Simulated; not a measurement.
Correlation energies from several functionals, in hartree. Species: Mg [Ne] 3s2; Eu+ [Xe] 4f7 6s1. All-electron calculation, non-relativistic Kohn-Sham, exchange-only B88, spin-polarised, spherical densities, point nucleus. Program: a radial shooting solver on a logarithmic mesh with Libxc functionals. Every spin shell is full or empty, so the densities are truly spherical. Functionals are evaluated on that one density, not self-consistently.

functional,Mg,Eu+
PW92,-0.88675,-6.1333
VWN5,-0.89086,-6.1597
PZ,-0.88416,-6.1260
Wigner,-0.60421,-3.2307
PBEsol,-0.48224,-3.9404
LYP,-0.46019,-3.2175
P86,-0.46224,-3.9516
PW91,-0.44741,-3.7699
AM05,-0.79719,-5.7451
OP (B88),-0.44311,-3.1333
revTPSS,-0.42583,-3.5328
SCAN,-0.41015,-3.5381
B95,-0.46808,-4.3180
Tao-Mo,-0.36761,-3.4016

Of two timed runs behind this, the shorter needed 0.12 s of wall time and the longer 0.25 s, on one thread (processor not recorded).
